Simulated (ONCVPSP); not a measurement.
## Building the ONCV potential for Ni (Z = 28) (PBEsol, scalar-relativistic).

ONCVPSP 4.0.1 was run on this input:

```
# ATOM AND REFERENCE CONFIGURATION
# atsym  z   nc   nv     iexc    psfile
  Ni 28.00    5    3  -116133      upf
#
#   n    l    f
    1    0    2.00
    2    0    2.00
    2    1    6.00
    3    0    2.00
    3    1    6.00
    3    2    8.00
    4    0    1.50
    4    1    0.50
#
# PSEUDOPOTENTIAL AND OPTIMIZATION
# lmax
    2
#
#   l,   rc,      ep,       ncon, nbas, qcut
    0    2.15    0.00    5    8    3.00
    1    2.75    0.00    4    8    2.80
    2    1.20    0.00    5   10   12.60
#
# LOCAL POTENTIAL
# lloc, lpopt,  rc(5),   dvloc0
    4    5    1.00    2.00
#
# VANDERBILT-KLEINMAN-BYLANDER PROJECTORs
# l, nproj, debl
    0    2    2.80
    1    2    2.40
    2    2    3.70
#
# MODEL CORE CHARGE
# icmod, fcfact, rcfact
    3    5.50    1.00
#
# LOG DERIVATIVE ANALYSIS
# epsh1, epsh2, depsh
   -2.00    5.00    0.02
#
# OUTPUT GRID
# rlmax, drl
    6.00    0.01
#
# TEST CONFIGURATIONS
# ncnf
    4
# nvcnf
#   n    l    f
    3
    3    2    8.00
    4    0    2.00
    4    1    0.00
#
    3
    3    2    8.00
    4    0    1.00
    4    1    0.00
#
    3
    3    2    8.00
    4    0    0.00
    4    1    0.00
#
    3
    3    2    7.00
    4    0    2.00
    4    1    0.00
#
```

Command:

```bash
oncvpsp.x < Ni.dat > Ni.out
```

Resulting log (shortened: citation, most of the input echo, consistency checks and plot data are left out):

```
ONCVPSP  (Optimized Norm-Conservinng Vanderbilt PSeudopotential)
scalar-relativistic version 4.0.1

#   n    l    f        energy (Ha)
    1    0    2.00    -3.0154226E+02
    2    0    2.00    -3.6082112E+01
    2    1    6.00    -3.1058905E+01
    3    0    2.00    -4.1091058E+00
    3    1    6.00    -2.6567827E+00
    3    2    8.00    -3.6433245E-01
    4    0    1.50    -2.3241442E-01
    4    1    0.50    -6.2073005E-02

Reference configufation results
  iterations    35
  all-electron total energy (Ha)   -1.51915222D+03

Begin loop to  construct optimized pseudo wave functions
and semi-local pseudopoentials for all angular momenta

   Wellstate for l =  0  n =  6
     eigenvalue =   2.5676
     asymptotic potential =   3.0676
     half-point radius =  3.7112

Calculating optimized projector #   1

 for l=   0

    Fraction of norm inside rc  0.322717
    Optimizing pswf for qcut=   2.99 a_B^-1,  ecut=   4.48 Ha
    Residual kinetic energy error=  2.60D-03 Ha

    Energy error per electron        Cutoff
         Ha          eV             Ha
         0.01000     0.27211        3.19
         0.00100     0.02721        5.96
         0.00010     0.00272       24.69
         0.00001     0.00027       31.96

Calculating optimized projector #   2

 for l=   0

    Fraction of norm inside rc  0.140100
    Optimizing pswf for qcut=   2.99 a_B^-1,  ecut=   4.48 Ha
    Residual kinetic energy error=  1.49D-01 Ha

    Energy error per electron        Cutoff
         Ha          eV             Ha
         0.01000     0.27211        8.79
         0.00100     0.02721       21.69
         0.00010     0.00272       30.96
         0.00001     0.00027       45.63

   Wellstate for l =  1  n =  7
     eigenvalue =   2.3379
     asymptotic potential =   2.8379
     half-point radius =  5.4462

Calculating optimized projector #   1

 for l=   1

    Fraction of norm inside rc  0.242878
    Optimizing pswf for qcut=   2.80 a_B^-1,  ecut=   3.92 Ha
    Residual kinetic energy error=  1.03D-04 Ha

    Energy error per electron        Cutoff
         Ha          eV             Ha
         0.01000     0.27211        0.82
         0.00100     0.02721        1.49
         0.00010     0.00272        3.96
         0.00001     0.00027       22.28

Calculating optimized projector #   2

 for l=   1

    Fraction of norm inside rc  0.158936
    Optimizing pswf for qcut=   2.80 a_B^-1,  ecut=   3.92 Ha
    Residual kinetic energy error=  2.20D-02 Ha

    Energy error per electron        Cutoff
         Ha          eV             Ha
         0.01000     0.27211        5.03
         0.00100     0.02721       17.64
         0.00010     0.00272       33.36
         0.00001     0.00027       38.37

   Wellstate for l =  2  n =  5
     eigenvalue =   3.3357
     asymptotic potential =   3.8357
     half-point radius =  2.6581

Calculating optimized projector #   1

 for l=   2

    Fraction of norm inside rc  0.723946
    Optimizing pswf for qcut=  12.60 a_B^-1,  ecut=  79.44 Ha
    Residual kinetic energy error=  5.25D-05 Ha

    Energy error per electron        Cutoff
         Ha          eV             Ha
         0.01000     0.27211       58.39
         0.00100     0.02721       68.44
         0.00010     0.00272       76.64
         0.00001     0.00027      213.86

Calculating optimized projector #   2

 for l=   2

    Fraction of norm inside rc  0.084531
    Optimizing pswf for qcut=  12.60 a_B^-1,  ecut=  79.44 Ha
    Residual kinetic energy error=  1.42D-04 Ha

    Energy error per electron        Cutoff
         Ha          eV             Ha
         0.01000     0.27211       58.58
         0.00100     0.02721       70.61
         0.00010     0.00272       82.72
         0.00001     0.00027      268.14

Construct Vanderbilt / Kleinmman-Bylander projectors

B matrix Hermiticity error, ll=   0
   1   2   -1.2478E-04

  Orthonormal projector coefficients  8.6305E+00  8.7075E-01

B matrix Hermiticity error, ll=   1
   1   2    4.1113E-05

  Orthonormal projector coefficients  4.6296E+00  5.2862E-01

B matrix Hermiticity error, ll=   2
   1   2   -3.9913E-04

  Orthonormal projector coefficients -1.4000E+01 -4.0552E+00

Model core correction analysis
  based on d2Exc/dn_idn_j

d2excae - all-electron derivatives

   -2.679543D-02   -7.075567D-03   -2.781971D-03
   -7.073795D-03   -3.390517D-02   -2.565944D-02
   -2.780571D-03   -2.565029D-02   -3.319859D-02

d2excps - pseudofunction derivatives with no core correction

   -4.685485D-02   -7.710033D-03   -2.949507D-03
   -7.708053D-03   -3.450004D-02   -2.573411D-02
   -2.948121D-03   -2.572557D-02   -3.316411D-02

rms 2nd derivative error    6.696664E-03

rmatch, rhocmatch    1.0387    4.9315

Teter function model core charge with specified parameters

d2excps - pseudofunction derivatives with core correction

   -3.955296D-02   -7.644139D-03   -2.928522D-03
   -7.642163D-03   -3.450215D-02   -2.573481D-02
   -2.927134D-03   -2.572628D-02   -3.316436D-02

rms 2nd derivative error    4.266313E-03

Pseudoatom total energy  -37.923010

Diagnostic tests using Vanderbilt-Kleinman-Bylander pseudopotentials
  1 or more projectors used as specified by nproj input data

   l    rcore       rmatch      e in        delta e   norm test  slope test

   0   2.1550744   2.2205071  -0.2324144  -0.0000010   0.9999813   1.0000636
   0   2.1550744   2.2205071   2.5675856   0.0000244   1.0001361   1.0001361

   1   2.7540985   2.8377189  -0.0620730   0.0000001   1.0000049   0.9999992
   1   2.7540985   2.8377189   2.3379270   0.0000271   1.0001317   1.0001317

   2   1.2063078   1.2429339  -0.3643324  -0.0000047   1.0001163   1.0001276
   2   1.2063078   1.2429339   3.3356676   0.0001033   1.0002586   1.0002586

 Testing for bound ghosts
   n   l    E NL Schr. Eq   E Basis Diag.   E Cutoff

   1   0       -0.232415       -0.226901     56.09

   2   1       -0.062073       -0.053110     39.64

   3   2       -0.364337       -0.357991    380.87

 Testing for highly-localized positive-energy ghosts
       l    <radius>/rc     E Basis Diag.   E Cutoff

       0        0.219769        0.132095     56.09  WARNING - GHOST(+)

       1        0.615326        3.282632     39.64  WARNING - GHOST(+)

Test configuration 0

   n   l     f        eae           eps        diff
   1   0  2.0000 -301.54225728
   2   0  2.0000  -36.08211239
   2   1  6.0000  -31.05890544
   3   0  2.0000   -4.10910577
   3   1  6.0000   -2.65678266
   3   2  8.0000   -0.36433245   -0.36433710   -4.66D-06
   4   0  1.5000   -0.23241442   -0.23241537   -9.55D-07
   4   1  0.5000   -0.06207301   -0.06207295    5.32D-08

    Total energies and differences
      AE_ref= -1.51915222D+03  AE_tst= -1.51915222D+03  dif=  0.00D+00
      PS_ref= -3.79230099D+01  PS_tst= -3.79230099D+01  dif=  1.15D-12
      PSP excitation error= -1.15D-12

Test configuration 1

   n   l     f        eae           eps        diff
   1   0  2.0000 -301.50409289
   2   0  2.0000  -36.04595739
   2   1  6.0000  -31.02262425
   3   0  2.0000   -4.07099776
   3   1  6.0000   -2.61856205
   3   2  8.0000   -0.32709799   -0.32768043   -5.82D-04
   4   0  2.0000   -0.20809704   -0.20808260    1.44D-05

    Total energies and differences
      AE_ref= -1.51915222D+03  AE_tst= -1.51923584D+03  dif= -8.36D-02
      PS_ref= -3.79230099D+01  PS_tst= -3.80066565D+01  dif= -8.36D-02
      PSP excitation error=  2.25D-05

Test configuration 2

   n   l     f        eae           eps        diff
   1   0  2.0000 -301.84076310
   2   0  2.0000  -36.37529413
   2   1  6.0000  -31.35257772
   3   0  2.0000   -4.40592003
   3   1  6.0000   -2.95400625
   3   2  8.0000   -0.65982914   -0.65826333    1.57D-03
   4   0  1.0000   -0.48425497   -0.48446982   -2.15D-04

    Total energies and differences
      AE_ref= -1.51915222D+03  AE_tst= -1.51889271D+03  dif=  2.60D-01
      PS_ref= -3.79230099D+01  PS_tst= -3.76633772D+01  dif=  2.60D-01
      PSP excitation error= -1.22D-04

Test configuration 3

psatom: WARNING lschvkbb convergence error n,l,iter=   1   0  40
ea(ii),et,emin,emax -6.214741E-01 -6.369455E-01 -6.369455E-01 -6.369455E-01
run_config: WARNING for fully non-local PS atom, stg. 1
 WARNING no output for configuration 4

Test configuration 4

   n   l     f        eae           eps        diff
   1   0  2.0000 -302.10713453
   2   0  2.0000  -36.67337754
   2   1  6.0000  -31.64776179
   3   0  2.0000   -4.66327563
   3   1  6.0000   -3.20419386
   3   2  7.0000   -0.88318242   -0.89564856   -1.25D-02
   4   0  2.0000   -0.55207177   -0.54997552    2.10D-03

    Total energies and differences
      AE_ref= -1.51915222D+03  AE_tst= -1.51864233D+03  dif=  5.10D-01
      PS_ref= -3.79230099D+01  PS_tst= -3.74074677D+01  dif=  5.16D-01
      PSP excitation error= -5.66D-03
```

The run took about 4.3 s on one core of a shared server CPU.
